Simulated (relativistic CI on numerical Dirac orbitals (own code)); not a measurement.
Th⁷¹⁺: computed level list

Method of calculation: Dirac-Coulomb-Breit CI, KLI orbitals optimised for each configuration, model QED, unscaled Slater integrals (own radial code, finite nucleus).

CI space (outside the closed core [Ne]): 3s²3p⁶3d, 3s²3p⁵3d², 3s3p⁶3d², 3s²3p⁶4s, 3s²3p⁶4p, 3s²3p⁶4d, 3s²3p⁵3d4s, 3s²3p⁶4f, 3s²3p⁵3d4p, 3s²3p⁵3d4d, 3s²3p⁵3d4f, 3s3p⁶3d4s, 3p⁶3d²4p, 3s3p⁶3d4p, 3s²3p⁶5s, 3s²3p⁶5p, 3s3p⁶3d4d, 3s²3p⁶5d, 3s3p⁶3d4f, 3s²3p⁶5f, 3s²3p⁶5g, 3p⁶3d³, 3p⁵3d⁴, 3p⁵3d³4s, 3p⁶3d²4s, 3p⁵3d²4s², 3p⁶3d²4d, 3p⁵3d³4d, 3p⁵3d²4s4d. Double excitations out of closed p, d and f shells are left out; levels of such configurations are missing from the list, as are those of other unlisted configurations, and high levels can miss mixing partners. These lack a partner that the ground configuration has and come out too high: 3s²3p⁵3d4p, 3s²3p⁵3d4f.

The lowest level is 3s²3p⁶3d ²D3/2, with 100 % of that term; Hund's rules for 3s²3p⁶3d give ²D with J = 3/2, in agreement.

| No. | Configuration | Term | J | E (eV) | % | Lifetime (s) | jj configuration (%) |
| --- | --- | --- | --- | --- | --- | --- | --- |
| 1 | 3s²3p⁶3d | ²D | 3/2 | 0.000 | 100 |  | 3d3/2 (100) |
| 2 | 3s²3p⁶3d | ²D | 5/2 | 192.492 | 100 | 2.53e-08 | 3d5/2 (100) |
| 3 | 3s²3p⁵3d² | ⁴D° | 3/2 | 329.007 | 35 | 1.88e-10 | 3p3/2^3 3d3/2^2 (100) |
| 4 | 3s²3p⁵3d² | ⁴D° | 1/2 | 334.320 | 77 | 3.18e-11 | 3p3/2^3 3d3/2^2 (97) |
| 5 | 3s²3p⁵3d² | ⁴F° | 5/2 | 338.145 | 32 | 5.98e-11 | 3p3/2^3 3d3/2^2 (99) |
| 6 | 3s²3p⁵3d² | ²G° | 7/2 | 339.884 | 36 | 9.08e-07 | 3p3/2^3 3d3/2^2 (100) |
| 7 | 3s²3p⁵3d² | ²P° | 3/2 | 372.192 | 35 | 1.46e-10 | 3p3/2^3 3d3/2^2 (99) |
| 8 | 3s²3p⁵3d² | ⁴D° | 5/2 | 513.281 | 49 | 2.52e-09 | 3p3/2^3 3d3/2 3d5/2 (100) |
| 9 | 3s²3p⁵3d² | ⁴G° | 9/2 | 517.939 | 69 | 1.90e-08 | 3p3/2^3 3d3/2 3d5/2 (100) |
| 10 | 3s²3p⁵3d² | ⁴F° | 7/2 | 523.124 | 49 | 5.14e-11 | 3p3/2^3 3d3/2 3d5/2 (99) |
| 11 | 3s²3p⁵3d² | ⁴D° | 3/2 | 528.979 | 49 | 1.84e-11 | 3p3/2^3 3d3/2 3d5/2 (99) |
| 12 | 3s²3p⁵3d² | ⁴P° | 5/2 | 530.861 | 41 | 5.20e-11 | 3p3/2^3 3d3/2 3d5/2 (99) |
| 13 | 3s²3p⁵3d² | ²H° | 11/2 | 531.712 | 75 | 5.39e-05 | 3p3/2^3 3d3/2 3d5/2 (100) |
| 14 | 3s²3p⁵3d² | ²G° | 7/2 | 534.155 | 42 | 2.89e-10 | 3p3/2^3 3d3/2 3d5/2 (100) |
| 15 | 3s²3p⁵3d² | ²S° | 1/2 | 543.683 | 35 | 6.85e-10 | 3p3/2^3 3d3/2 3d5/2 (100) |
| 16 | 3s²3p⁵3d² | ²F° | 7/2 | 549.002 | 36 | 1.35e-10 | 3p3/2^3 3d3/2 3d5/2 (99) |
| 17 | 3s²3p⁵3d² | ⁴D° | 5/2 | 551.337 | 50 | 1.15e-10 | 3p3/2^3 3d3/2 3d5/2 (100) |
| 18 | 3s²3p⁵3d² | ²G° | 9/2 | 555.004 | 64 | 6.67e-07 | 3p3/2^3 3d3/2 3d5/2 (100) |
| 19 | 3s²3p⁵3d² | ⁴S° | 3/2 | 556.453 | 38 | 1.32e-10 | 3p3/2^3 3d3/2 3d5/2 (99) |
| 20 | 3s²3p⁵3d² | ²D° | 3/2 | 580.495 | 46 | 4.24e-13 | 3p3/2^3 3d3/2 3d5/2 (99) |
| 21 | 3s²3p⁵3d² | ²F° | 5/2 | 588.186 | 81 | 3.54e-13 | 3p3/2^3 3d3/2 3d5/2 (99) |
| 22 | 3s²3p⁵3d² | ²P° | 1/2 | 595.878 | 74 | 3.33e-13 | 3p3/2^3 3d3/2 3d5/2 (97) |
| 23 | 3s²3p⁵3d² | ⁴G° | 11/2 | 709.352 | 75 | 1.39e-08 | 3p3/2^3 3d5/2^2 (100) |
| 24 | 3s²3p⁵3d² | ²D° | 5/2 | 720.719 | 53 | 1.98e-10 | 3p3/2^3 3d5/2^2 (100) |
| 25 | 3s²3p⁵3d² | ⁴F° | 9/2 | 723.463 | 51 | 1.26e-08 | 3p3/2^3 3d5/2^2 (100) |
| 26 | 3s²3p⁵3d² | ²F° | 7/2 | 728.349 | 51 | 3.57e-12 | 3p3/2^3 3d5/2^2 (100) |
| 27 | 3s²3p⁵3d² | ²P° | 1/2 | 738.279 | 59 | 1.69e-10 | 3p3/2^3 3d5/2^2 (100) |
| 28 | 3s²3p⁵3d² | ²F° | 7/2 | 756.970 | 46 | 1.09e-12 | 3p3/2^3 3d5/2^2 (99) |
| 29 | 3s²3p⁵3d² | ²P° | 3/2 | 769.076 | 51 | 1.13e-11 | 3p3/2^3 3d5/2^2 (100) |
| 30 | 3s²3p⁵3d² | ²D° | 5/2 | 782.360 | 57 | 3.07e-13 | 3p3/2^3 3d5/2^2 (98) |

Energies count from the lowest computed level; ° marks odd parity; lifetimes are radiative, by E1, M1, E2, M2, E3 decay to levels of this space only. Filled j subshells are mostly left out of the jj labels.

The mean weight of the leading LS term, summed over parents, in these 30 levels is 55 %, and that of the leading jj configuration (from the same eigenvectors) 99 %, so jj coupling describes them better and the LS labels are nominal.

At this charge energies of transitions that change n are usually good to better than 1 %, and those within a shell (Δn = 0) to a few per cent.

LS names give the leading component of a level, which can be under half, so a name can repeat, a term be missing and a line seem to break the LS rules.

Time and hardware: the run behind this took 3.2 s on one thread of Arm Neoverse V2. The host was shared with other jobs.
